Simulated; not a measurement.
Numerical settings for neutral protactinium, [Rn] 5f2 6d1 7s2. Calculated with a radial shooting solver on a logarithmic mesh with Libxc functionals: Dirac Kohn-Sham, PBE, spin-unpolarised, spherical densities, finite nucleus; open shells are shared between the two j in proportion to 2j + 1; Fermi nuclear charge, rms radius 5.6995 fm. The defaults (mesh step 0.008 in ln r, mesh end at 40 bohr or more with all orbitals vanishing there, Anderson mixing 0.5 over 9 steps, residual threshold near 1e-9 with the energy settled to 1e-9 hartree or 1e-11 of itself, here a cap of 95 iterations) give E = -27286.392 hartree and 5f7/2 at -1.960 eV in 15 iterations. Run on one thread of a shared host, so times are rough (Arm Neoverse V1): 0.23 s of CPU time, 0.23 s wall, 15 iterations on 2440 mesh points. Changes against that run (0 stands for a change within the tolerance of the run):

setting,iterations,converged,E (mhartree),e(5f7/2) (meV),CPU (s)
mesh step in ln r 0.05,15,yes,+0.442,-0.0617,0.05
mesh step in ln r 0.012,15,yes,0,0,0.16
mesh step in ln r 0.03,15,yes,+0.023,-0.00301,0.08
mesh end (bohr) 8,15,yes,+21.1,+746,0.21
mesh end (bohr) 2,13,level above zero,+3.62e+04,+8.61e+04,0.15
residual threshold 1e-16,95,no,0,0,0.65
residual threshold 1e-13,23,yes,0,0,0.29
mixing 0.05,24,yes,0,0,0.39
"linear mixing, mixing 0.2",89,yes,0,0,0.93
"linear mixing, mixing 0.8",95,no,+1.51e+03,-3.26e+04,2.3
mixing history 20,18,yes,0,0,0.26
iteration cap 5,5,no,+0.0444,+26.4,0.1

Settled on a wrong energy, with an occupied level pushed above zero by the early mesh end: mesh end (bohr) 2 (+36.2 hartree). Apart from these: settings that end as converged yet miss the energy by more than 1 mhartree: mesh end (bohr) 8 (+0.0211 hartree). A mesh that ends early acts as a hard wall.
